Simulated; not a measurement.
Ideal-gas functions of C4H2N2S (`N#Cc1cscn1`) at 800 K and 1 bar, from a frequency run at PBE0-D4/def2-TZVP.

Molar mass 110.14 g/mol, point group Cs (symmetry number 1), electronic degeneracy 1, moments of inertia 67.428, 327.709, 395.138 u Å². Harmonic wavenumbers (cm⁻¹, unscaled): 157, 172, 450, 508, 533, 569, 669, 705, 783, 852, 853, 916, 963, 1156, 1258, 1367, 1494, 1535, 2377, 3242, 3282.

Use S(trans) = R[1.5 ln M + 2.5 ln T − 1.1517]; rotational temperatures θ = 24.2544 K / I; S(rot) = R[ln(√π/σ · √(T³/θAθBθC)) + 1.5]; for each mode x = 1.438777 ν̃/T, S = R[x/(eˣ − 1) − ln(1 − e⁻ˣ)] and H = RT x/(eˣ − 1); 1 cm⁻¹ = 0.0119627 kJ/mol; R = 8.31446 J/(mol·K).

Problem. By hand: the entropy, in J/(mol·K).

Solution. Translation 188.0. Rotation: θ = 0.3597, 0.074, 0.0614 K, giving 127.3. Vibration, mode by mode: 18.86, 18.10, 10.30, 9.35, 8.98, 8.48, 7.26, 6.88, 6.12, 5.53, 5.53, 5.04, 4.71, 3.58, 3.10, 2.66, 2.22, 2.09, 0.62, 0.17, 0.16, in all 129.7. Electronic 0.0. Sum 445.0 J/(mol·K).

Problem. By hand: H − E and G − E in kJ/mol, counted from the electronic energy.

Solution. Zero-point energy ½ × 23841 × 0.0119627 = 142.6; thermal vibration 56.5; translation, rotation and pV give 4 RT = 26.6. H − E = 225.7 kJ/mol, and G − E = 225.7 − 800 × 445.0/1000 = -130.3 kJ/mol.

Vibration gives 29 % of the entropy.

Wall times of runs on this molecule (9 atoms): PBE0-D4/def2-TZVP relaxation, 33 s; PBE0-D4/def2-TZVP vibrational analysis, 2.3 min. They ran on 4 threads of Arm Neoverse V2. The hosts were shared with other jobs. The program was a development build.
